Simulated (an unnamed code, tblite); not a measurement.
Forces on SiHMe2(N(SiMe3)2) (C₈H₂₅NSi₃) at its r2SCAN-D4/def2-SVP geometry. The state is a singlet with charge 0.

The xTB rows come from tblite. Single mean-field runs in def2-TZVP are fitted with def2-universal-jkfit.

GFN2-xTB (tblite), largest force 0.95 eV/Å:

```xyz
37
positions Å, forces eV/Å
Si   -1.714   -0.968    0.064    0.103    0.428   -0.626
H    -2.506   -0.721   -1.181    0.182   -0.055    0.329
C    -1.407   -2.819    0.205    0.201   -0.802    0.049
H    -2.358   -3.373    0.271    0.503    0.238   -0.045
H    -0.810   -3.073    1.096   -0.279    0.065   -0.443
H    -0.859   -3.186   -0.678   -0.271    0.094    0.453
C    -2.808   -0.385    1.482   -0.519    0.297    0.501
H    -2.493   -0.765    2.465   -0.200    0.197   -0.469
H    -3.837   -0.739    1.303    0.466    0.216    0.177
H    -2.838    0.716    1.532   -0.017   -0.543    0.049
N    -0.201   -0.077   -0.112   -0.026    0.044   -0.084
Si    0.106    0.771   -1.642   -0.006   -0.419    0.738
C     1.952    0.902   -2.010    0.799    0.043   -0.341
C    -0.613   -0.146   -3.124   -0.169   -0.437   -0.733
C    -0.647    2.495   -1.569   -0.441    0.839    0.092
Si    0.972    0.033    1.211   -0.598   -0.035   -0.578
C     0.251   -0.566    2.847   -0.178   -0.245    0.825
C     1.477    1.825    1.509    0.186    0.847    0.226
C     2.485   -1.035    0.870    0.701   -0.595   -0.160
H     2.383   -0.093   -2.210   -0.144    0.519    0.090
H     2.555    1.381   -1.225   -0.343   -0.257   -0.387
H     2.075    1.502   -2.928    0.062   -0.294    0.430
H    -0.376   -1.222   -3.091   -0.174    0.541   -0.042
H    -0.162    0.264   -4.044   -0.295   -0.266    0.368
H    -1.705   -0.044   -3.214    0.552   -0.053    0.026
H    -0.200    3.097   -0.762   -0.253   -0.239   -0.416
H    -0.508    3.041   -2.517   -0.081   -0.230    0.491
H    -1.731    2.432   -1.375    0.518    0.103   -0.088
H    -0.545    0.097    3.219    0.402   -0.351   -0.150
H     1.064   -0.554    3.593   -0.453   -0.039   -0.241
H    -0.143   -1.594    2.815    0.192    0.550   -0.004
H     0.596    2.423    1.796    0.475   -0.203   -0.130
H     2.200    1.880    2.340   -0.350    0.053   -0.396
H     1.939    2.311    0.637   -0.245   -0.239    0.435
H     3.171   -1.023    1.735   -0.288   -0.051   -0.452
H     3.054   -0.705   -0.012   -0.251   -0.194    0.446
H     2.182   -2.081    0.699    0.237    0.471    0.064
```

PBE-D4/def2-TZVP (unnamed code), largest force 0.24 eV/Å:

```
Si 0.217 0.103 0.023
H -0.005 0.008 -0.034
C 0.031 -0.101 -0.017
H 0.048 0.036 -0.008
H -0.038 0.032 -0.044
H -0.040 0.021 0.049
C -0.064 0.051 0.066
H -0.008 0.022 -0.063
H 0.055 0.022 -0.001
H -0.004 -0.071 -0.006
N -0.004 -0.001 0.016
Si -0.060 -0.082 0.142
C 0.116 -0.004 -0.010
C -0.057 -0.081 -0.079
C -0.050 0.101 0.016
Si -0.122 -0.016 -0.124
C -0.066 -0.044 0.102
C 0.013 0.112 0.005
C 0.082 -0.074 -0.039
H -0.031 0.063 0.019
H -0.051 -0.025 -0.045
H -0.016 -0.025 0.046
H -0.012 0.072 0.000
H -0.016 -0.015 0.053
H 0.071 -0.008 0.025
H -0.022 -0.043 -0.049
H 0.000 -0.043 0.050
H 0.065 -0.003 -0.013
H 0.051 -0.045 -0.030
H -0.029 0.000 -0.049
H 0.031 0.072 -0.010
H 0.054 -0.040 -0.018
H -0.037 -0.014 -0.044
H -0.024 -0.038 0.051
H -0.050 0.009 -0.044
H -0.040 -0.013 0.049
H 0.013 0.064 0.014
```

PBE0-D4/def2-TZVP (unnamed code), largest force 0.39 eV/Å:

```
Si 0.350 0.169 0.015
H 0.085 -0.017 0.101
C 0.045 -0.148 -0.009
H 0.249 0.162 -0.022
H -0.165 0.089 -0.234
H -0.157 0.105 0.233
C -0.089 0.066 0.104
H -0.070 0.099 -0.278
H 0.276 0.093 0.030
H 0.006 -0.302 -0.021
N -0.012 0.010 0.021
Si -0.083 -0.145 0.255
C 0.167 -0.002 -0.027
C -0.074 -0.105 -0.119
C -0.073 0.144 0.021
Si -0.210 -0.025 -0.217
C -0.083 -0.057 0.151
C 0.024 0.163 0.013
C 0.120 -0.104 -0.050
H -0.130 0.270 0.061
H -0.185 -0.130 -0.210
H -0.049 -0.151 0.240
H -0.059 0.298 -0.001
H -0.107 -0.098 0.252
H 0.306 -0.023 0.047
H -0.112 -0.176 -0.218
H -0.026 -0.166 0.250
H 0.293 0.004 -0.054
H 0.222 -0.180 -0.115
H -0.195 0.000 -0.212
H 0.114 0.290 -0.010
H 0.235 -0.173 -0.078
H -0.192 -0.034 -0.220
H -0.126 -0.146 0.236
H -0.201 0.011 -0.224
H -0.166 -0.077 0.236
H 0.070 0.286 0.051
```

Wall-clock times with 37 atoms in the input: PBE0-D4/def2-TZVP single point in the unnamed code, 3.3 s on one NVIDIA H100 GPU, with 2 threads; PBE-D4/def2-TZVP single point in the unnamed code, 3.5 s on one NVIDIA H100 GPU, with 2 threads. They ran on 2 threads of AMD EPYC 7R13, plus one NVIDIA H100 GPU. The hosts and some GPUs were shared with other jobs. The unnamed code was a development build.
